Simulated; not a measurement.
The gradient vanishes at this geometry of Ga(OH)3.

```xyz
7

Ga     0.0000     0.0000     0.0000
O     -0.8481     0.0000     1.5611
H     -1.8085     0.0000     1.4670
O     -0.9279     0.0000    -1.5151
H     -0.3661     0.0000    -2.2997
O      1.7760     0.0000    -0.0461
H      2.1746     0.0000     0.8327
```
Charge 0, spin multiplicity 1.

Q: Is this stationary point a minimum or a saddle point for frozen-core MP2/def2-TZVP, restricted? Give the evidence from the Hessian.

A: Minimum. Harmonic wavenumbers (cm⁻¹): 175, 175, 207, 314, 351, 351, 667, 735, 735, 821, 853, 853, 3845, 3845, 3847.
